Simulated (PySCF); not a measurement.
C$_{6}$H$_{13}$, charge +1, singlet, at a GFN2-xTB geometry (a state made from the parent by changing its charge). Base run: M062X/STO-3G (PySCF).

Geometry (Å):
```xyz
19

C     -2.6855     0.3275     0.0749
C     -1.4079     0.3851    -0.6268
C     -0.4426    -0.6727    -0.6097
C      0.2017     0.2351     0.5038
C      1.6786     0.5206     0.2066
C      2.5168    -0.7461     0.3102
H     -2.7084    -0.4181     0.8667
H     -3.4189     0.0210    -0.6820
H     -3.0230     1.2943     0.4448
H     -1.2506     1.2111    -1.3132
H      0.2019    -0.7702    -1.4759
H     -0.7686    -1.6354    -0.2330
H      0.0510    -0.2645     1.4615
H     -0.2904     1.2237     0.6071
H      1.7876     0.9645    -0.7836
H      2.0340     1.2498     0.9369
H      2.2347    -1.4842    -0.4353
H      2.4227    -1.1931     1.2963
H      3.5622    -0.4951     0.1550
```
Charge +1, spin multiplicity 1.
All else is at PySCF's defaults.
Base energy -233.34678 Eh.

Each row names what was changed in the base input (with any setting that the change needs).

| change | ΔE vs base (µEh) | SCF cycles |
|---|---|---|
| base | 0.0 | 9 |
| level_shift = 1.0 (with mf.max_cycle = 100) | 0.0 | 23 |
| DIIS = EDIIS | 0.0 | 38 |
| init_guess = huckel | 0.0 | 10 |
| conv_tol = 1e-4 | 0.2 | 5 |
| diis = off; damp = 0.6 (with mf.diis_start_cycle = 200; with mf.max_cycle = 150) | 0.0 | 23 |
| conv_tol = 1e-11 | 0.0 | 11 |
| diis_space = 20 | 0.0 | 9 |
| level_shift = 0.5 (with mf.max_cycle = 100) | 0.0 | 15 |
| diis_space = 2 | 0.0 | 12 |
| diis = off (with mf.max_cycle = 100) | 0.0 | 81 |
| init_guess = mod_huckel | 0.0 | 13 |
| conv_tol = 1e-7 | 0.0 | 7 |
